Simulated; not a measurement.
Reactions of C2H6SeSi, SMILES `C=C([SiH3])[SeH]`.

Calculated with an electronic-structure code (gas phase, PBE0-D4/def2-TZVP geometries, no zero-point term in ΔE). CBS: MP2 limit from def2 TZ/QZ plus the TZ coupled-cluster correction, frozen cores. This one scheme is used for every species. Functionals use def2-TZVPP. B3LYP here is the variant with VWN-RPA as its local correlation; programs differ in this. Elements past krypton have def2 core potentials. For Ga, Se, Sn outer-core shells are correlated without core-valence functions, which leaves a few kJ/mol of doubt a bond. Scalar relativity is left out up to krypton. One conformer a species, not always the lowest.

```json
{"reaction": "`C=C([SiH3])[SeH]` + `N=C=CF` → `N=C=C(F)[SeH]` + `C=C[SiH3]`", "r2SCAN-D4 (kcal/mol)": "0.2", "B3LYP-D4 (kcal/mol)": "0.7", "CCSD(T)/CBS(def2) (kcal/mol)": "1.7"}
{"reaction": "`C=C([SiH3])[SeH]` + `OCO` → `OC(O)[SeH]` + `C=C[SiH3]`", "r2SCAN-D4 (kcal/mol)": "3.6", "B3LYP-D4 (kcal/mol)": "4.8", "CCSD(T)/CBS(def2) (kcal/mol)": "5.5"}
{"reaction": "`C=C([SiH3])[SeH]` + `FC1=CC1Cl` → `C=C([SeH])[SiH2]F` + `ClC1C=C1`", "r2SCAN-D4 (kcal/mol)": "-53.6", "B3LYP-D4 (kcal/mol)": "-53.9", "CCSD(T)/CBS(def2) (kcal/mol)": "-57.2"}
{"reaction": "`C=C([SiH3])[SeH]` + `[NH2][AlH2]` → `C=C([SiH3])[NH][AlH2]` + H₂Se", "r2SCAN-D4 (kcal/mol)": "2.1", "B3LYP-D4 (kcal/mol)": "1.8", "CCSD(T)/CBS(def2) (kcal/mol)": "4.0"}
{"reaction": "`C=C([SiH3])[SeH]` + `N[SiH](O)S` → `N[Si](O)(S)[SeH]` + `C=C[SiH3]`", "r2SCAN-D4 (kcal/mol)": "-24.9", "B3LYP-D4 (kcal/mol)": "-24.3", "CCSD(T)/CBS(def2) (kcal/mol)": "-24.8"}
{"reaction": "`C=C([SiH3])[SeH]` + `[F][GaH][SH]` → `[F][Ga]([SH])[SeH]` + `C=C[SiH3]`", "r2SCAN-D4 (kcal/mol)": "-31.1", "B3LYP-D4 (kcal/mol)": "-31.1", "CCSD(T)/CBS(def2) (kcal/mol)": "-31.7"}
{"reaction": "`C=C([SiH3])[SeH]` + HCl → `C=C(Cl)[SeH]` + SiH₄", "r2SCAN-D4 (kcal/mol)": "14.9", "B3LYP-D4 (kcal/mol)": "14.9", "CCSD(T)/CBS(def2) (kcal/mol)": "16.4"}
{"reaction": "`C=C([SiH3])[SeH]` + `CO[SiH2]SC` → `CO[SiH2][SeH]` + `C=C([SiH3])SC`", "r2SCAN-D4 (kcal/mol)": "0.0", "B3LYP-D4 (kcal/mol)": "0.7", "CCSD(T)/CBS(def2) (kcal/mol)": "0.4"}
{"reaction": "`C=C([SiH3])[SeH]` + `C[O][SnH]([CH3])[NH2]` → `C[O][SnH]([CH3])[SeH]` + `C=C(N)[SiH3]`", "r2SCAN-D4 (kcal/mol)": "-19.7", "B3LYP-D4 (kcal/mol)": "-19.2", "CCSD(T)/CBS(def2) (kcal/mol)": "-16.8"}
{"reaction": "`C=C([SiH3])[SeH]` + `[F][AlH2]` → `[F][AlH][SeH]` + `C=C[SiH3]`", "r2SCAN-D4 (kcal/mol)": "-37.9", "B3LYP-D4 (kcal/mol)": "-36.3", "CCSD(T)/CBS(def2) (kcal/mol)": "-37.7"}
```

Largest T1 diagnostic: 0.014, for `N=C=CF`.

Wall-clock times of runs on species here (2 to 14 atoms): PBE0-D4/def2-TZVPP single point (27 runs), 0.2 to 12 s each on 2 to 4 threads, plus one NVIDIA H100 GPU for 3 of the runs; r2SCAN-D4/def2-TZVPP single point (27 runs), 0.6 to 15 s each on 2 to 4 threads, plus one NVIDIA H100 GPU for 3 of the runs; PBE0-D4/def2-TZVP relaxation (27 runs), 0.65 s to 2.7 min each on 2 to 4 threads, plus one NVIDIA H100 GPU for 4 of the runs; PBE0-D4/def2-TZVP vibrational analysis (19 runs), 1.5 s to 2.7 min each on 2 to 4 threads, plus one NVIDIA H100 GPU for 2 of the runs. They ran on various AMD EPYC, Arm Neoverse and Intel Xeon processors (where recorded). Some hosts and some GPUs were shared with other jobs. The program was a development build.
